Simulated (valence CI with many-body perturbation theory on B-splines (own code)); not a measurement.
E1 line list for Fm XX

Method: relativistic CI+MBPT: three valence electrons over a frozen Dirac-Fock core [Xe] 4f14 5d10, radial functions for each j: 7 s, 7 p, 7 d, 7 f, 4 g, 2 h, with the one-electron correlation potential Σ1, the two-electron term Σ2, the three-electron term Σ3, Breit, model QED; selected CI, second order for the rest, scaled by the run's own slope (own B-spline code, finite nucleus).

No measured levels were compared; by estimate terms of the open shell hold to a few per cent of their energy, and close levels can change places; configurations with another count of f electrons can be misplaced by thousands of cm⁻¹. Excitations out of the core, of the other parity, are not computed and may begin above about 115 eV (a cautious bound); beyond it only levels of the ground parity were kept, without lifetimes.

Lines 101 to 150 of 533 in falling wavelength, among levels below 925110 cm⁻¹, chosen from the strongest by gf and those to the six lowest levels. Wavelengths and rates use the calculated energies, so an error of 4000 cm⁻¹ moves a line at 362.2 Å by 1.4 % and its rate by three times that or more. Electric multipoles are in the length gauge, E1 and E2 with the static RPA response of the core. Weak lines are less certain than strong ones. Lines between different terms over intervals too small for the method are left out, as are lines whose strength nearly cancels. Where a level lies close to another of its J and parity, the split of strength between their lines is uncertain. The highest levels of a list are the least certain.

Levels are named by their leading jj configuration (3d3/2^4 stands for four electrons in 3d with j = 3/2), which in mixed levels can hold well under half, so a name can repeat and another be missing. Letters in brackets count levels of one name in rising energy.

| λ vac (Å) | Upper | Lower | A (s⁻¹) | S (a.u.) with core polarisation | S without |
| --- | --- | --- | --- | --- | --- |
| 362.2 | (5f7/2 6p1/2 6p3/2) J=3/2 | (5f7/2 6s 6p3/2) J=3/2 | 1.24e+09 | 1.17e-01 | 1.73e-01 |
| 362.0 | (5f5/2 5f7/2 6p1/2) J=9/2 [b] | (5f5/2 5f7/2 6s) J=7/2 [a] | 1.26e+09 | 2.94e-01 | 4.32e-01 |
| 361.9 | (5f5/2 5f7/2^2) J=7/2 [c] | (5f5/2^2 6s) J=9/2 | 2.00e+09 | 3.74e-01 | 5.51e-01 |
| 361.5 | (5f5/2^2 6p1/2) J=3/2 | (5f5/2^2 6s) J=3/2 | 1.62e+09 | 1.51e-01 | 2.23e-01 |
| 361.3 | (5f7/2 6p1/2 6p3/2) J=5/2 [b] | (5f7/2 6s 6p3/2) J=3/2 | 2.19e+09 | 3.05e-01 | 4.55e-01 |
| 361.1 | (5f5/2 6p1/2 6p3/2) J=7/2 [a] | (5f5/2 6s 6p3/2) J=5/2 [a] | 2.12e+09 | 3.95e-01 | 5.89e-01 |
| 360.7 | (5f5/2^2 6p1/2) J=5/2 | (5f5/2^2 6s) J=7/2 | 2.94e+07 | 4.09e-03 | 6.13e-03 |
| 360.7 | (5f5/2 6p1/2 6p3/2) J=5/2 [a] | (5f5/2 6s 6p3/2) J=5/2 [a] | 3.30e+09 | 4.58e-01 | 6.83e-01 |
| 359.9 | (5f7/2 6p1/2 6p3/2) J=9/2 [a] | (5f7/2 6s 6p3/2) J=9/2 [a] | 1.06e+09 | 2.44e-01 | 3.63e-01 |
| 359.1 | (5f5/2 6p1/2 6p3/2) J=7/2 [a] | (5f5/2 6s 6p3/2) J=7/2 [a] | 4.07e+09 | 7.45e-01 | 1.11e+00 |
| 358.6 | (5f5/2 6p1/2 6p3/2) J=5/2 [a] | (5f5/2 6s 6p3/2) J=7/2 [a] | 3.12e+09 | 4.26e-01 | 6.37e-01 |
| 358.5 | (5f7/2 6p1/2 6p3/2) J=7/2 [a] | (5f7/2 6s 6p3/2) J=9/2 [a] | 4.80e+09 | 8.73e-01 | 1.30e+00 |
| 358.0 | (5f5/2 6p1/2 6p3/2) J=3/2 [a] | (5f5/2 6s 6p3/2) J=3/2 [a] | 3.20e+09 | 2.90e-01 | 4.32e-01 |
| 357.2 | (5f5/2 5f7/2 6p1/2) J=7/2 [b] | (5f5/2 5f7/2 6s) J=9/2 [a] | 2.47e+09 | 4.44e-01 | 6.56e-01 |
| 356.7 | (5f5/2 6p1/2^2) J=5/2 | (5f5/2 6s 6p1/2) J=5/2 [b] | 6.65e+09 | 8.94e-01 | 1.33e+00 |
| 356.6 | (5f5/2 5f7/2 6p1/2) J=9/2 [b] | (5f5/2 5f7/2 6s) J=11/2 [a] | 2.28e+09 | 5.10e-01 | 7.53e-01 |
| 355.4 | (5f5/2 5f7/2 6p1/2) J=11/2 [b] | (5f5/2 5f7/2 6s) J=11/2 [b] | 6.53e+08 | 1.74e-01 | 2.57e-01 |
| 354.9 | (5f5/2 6p1/2^2) J=5/2 | (5f5/2 6s 6p1/2) J=3/2 | 4.30e+09 | 5.70e-01 | 8.44e-01 |
| 354.5 | (5f7/2 6p1/2 6p3/2) J=5/2 [a] | (5f7/2 6s 6p3/2) J=7/2 [a] | 5.31e+09 | 7.00e-01 | 1.05e+00 |
| 354.4 | (5f7/2 6p1/2^2) J=7/2 | (5f7/2 6s 6p1/2) J=7/2 [b] | 7.26e+09 | 1.28e+00 | 1.90e+00 |
| 354.2 | (5f7/2 6p1/2 6p3/2) J=7/2 [a] | (5f7/2 6s 6p3/2) J=7/2 [a] | 2.35e+09 | 4.12e-01 | 6.14e-01 |
| 353.9 | (5f5/2 5f7/2 6p1/2) J=3/2 [b] | (5f5/2 5f7/2 6s) J=3/2 [a] | 1.49e+09 | 1.30e-01 | 1.92e-01 |
| 353.9 | (5f5/2 6p1/2 6p3/2) J=9/2 | (5f5/2 6s 6p3/2) J=9/2 | 4.22e+09 | 9.23e-01 | 1.37e+00 |
| 353.5 | (6s 6p1/2 6p3/2) J=3/2 [b] | (6s^2 6p3/2) J=3/2 | 4.35e+09 | 3.79e-01 | 5.63e-01 |
| 353.4 | (5f7/2 6p1/2 6p3/2) J=5/2 [a] | (5f5/2 6s 6p3/2) J=5/2 [b] | 1.03e+09 | 1.34e-01 | 2.01e-01 |
| 353.3 | (5f5/2 5f7/2^2) J=7/2 [c] | (5f5/2^2 6s) J=7/2 | 1.15e+09 | 2.00e-01 | 2.94e-01 |
| 353.0 | (5f7/2 6p1/2 6p3/2) J=9/2 [a] | (5f7/2 6s 6p3/2) J=11/2 | 6.58e+09 | 1.43e+00 | 2.13e+00 |
| 352.8 | (6s 6p1/2 6p3/2) J=1/2 | (6s^2 6p3/2) J=3/2 | 5.08e+09 | 2.20e-01 | 3.32e-01 |
| 351.6 | (5f7/2 6p1/2^2) J=7/2 | (5f7/2 6s 6p1/2) J=5/2 | 4.29e+09 | 7.37e-01 | 1.09e+00 |
| 351.4 | (5f7/2 6p1/2 6p3/2) J=7/2 [b] | (5f7/2 6s 6p3/2) J=9/2 [a] | 1.51e+09 | 2.58e-01 | 3.85e-01 |
| 351.0 | (5f5/2 6p1/2 6p3/2) J=3/2 [a] | (5f5/2 6s 6p3/2) J=5/2 [a] | 2.11e+09 | 1.80e-01 | 2.69e-01 |
| 350.2 | (5f5/2 6p1/2 6p3/2) J=5/2 [b] | (5f5/2 6s 6p3/2) J=3/2 [a] | 2.27e+09 | 2.88e-01 | 4.29e-01 |
| 349.0 | (5f7/2 6p1/2 6p3/2) J=9/2 [b] | (5f7/2 6s 6p3/2) J=9/2 [a] | 3.08e+09 | 6.47e-01 | 9.66e-01 |
| 348.6 | (5f5/2 5f7/2 6p1/2) J=13/2 | (5f5/2 5f7/2 6s) J=11/2 [a] | 4.96e+08 | 1.45e-01 | 2.13e-01 |
| 348.4 | (5f5/2 6p1/2 6p3/2) J=7/2 [b] | (5f5/2 6s 6p3/2) J=9/2 | 6.53e+09 | 1.09e+00 | 1.63e+00 |
| 347.9 | (5f5/2 5f7/2 6p1/2) J=11/2 [a] | (5f5/2^2 6s) J=9/2 | 9.44e+08 | 2.36e-01 | 3.46e-01 |
| 347.7 | (5f5/2 5f7/2 6p1/2) J=9/2 [a] | (5f5/2^2 6s) J=9/2 | 2.59e+08 | 5.38e-02 | 7.97e-02 |
| 347.2 | (5f7/2 6p1/2 6p3/2) J=7/2 [b] | (5f7/2 6s 6p3/2) J=7/2 [a] | 1.28e+09 | 2.12e-01 | 3.17e-01 |
| 347.2 | (5f7/2 6p1/2 6p3/2) J=3/2 | (5f7/2 6s 6p3/2) J=5/2 [a] | 1.93e+09 | 1.60e-01 | 2.37e-01 |
| 346.9 | (5f7/2 6s 6p1/2) J=5/2 | (5f5/2 6s^2) J=5/2 | 2.63e+08 | 3.25e-02 | 4.87e-02 |
| 346.8 | (5f5/2 6p1/2^2) J=5/2 | (5f5/2 6s 6p1/2) J=7/2 | 9.08e+09 | 1.12e+00 | 1.67e+00 |
| 346.1 | (5f7/2 6p1/2 6p3/2) J=7/2 [b] | (5f5/2 6s 6p3/2) J=5/2 [b] | 1.41e+09 | 2.31e-01 | 3.45e-01 |
| 346.0 | (5f7/2 6p1/2^2) J=7/2 | (5f7/2 6s 6p1/2) J=9/2 | 9.41e+09 | 1.54e+00 | 2.29e+00 |
| 345.1 | (5f7/2 6p1/2 6p3/2) J=5/2 [b] | (5f5/2 6s 6p3/2) J=3/2 [b] | 2.49e+09 | 3.03e-01 | 4.51e-01 |
| 344.9 | (5f7/2 6p1/2 6p3/2) J=9/2 [b] | (5f7/2 6s 6p3/2) J=7/2 [a] | 1.32e+09 | 2.67e-01 | 3.92e-01 |
| 344.3 | (5f5/2 6p1/2 6p3/2) J=3/2 [b] | (5f5/2 6s 6p3/2) J=1/2 | 1.54e+09 | 1.24e-01 | 1.85e-01 |
| 344.2 | (5f7/2 6s 6p1/2) J=7/2 [b] | (5f5/2 6s^2) J=5/2 | 2.38e+08 | 3.82e-02 | 5.67e-02 |
| 343.8 | (5f5/2 5f7/2 6p1/2) J=7/2 [a] | (5f5/2^2 6s) J=9/2 | 9.15e+07 | 1.47e-02 | 2.18e-02 |
| 342.1 | (5f5/2 6p1/2 6p3/2) J=9/2 | (5f5/2 6s 6p3/2) J=7/2 [a] | 9.39e+08 | 1.85e-01 | 2.74e-01 |
| 341.6 | (5f5/2 6p1/2 6p3/2) J=5/2 [b] | (5f5/2 6s 6p3/2) J=7/2 [a] | 2.97e+09 | 3.51e-01 | 5.23e-01 |

Cost: the calculation behind this needed 1.9 min of wall time on one thread of Intel Xeon at 2.3 GHz. The host was shared with other jobs, which can slow a run.
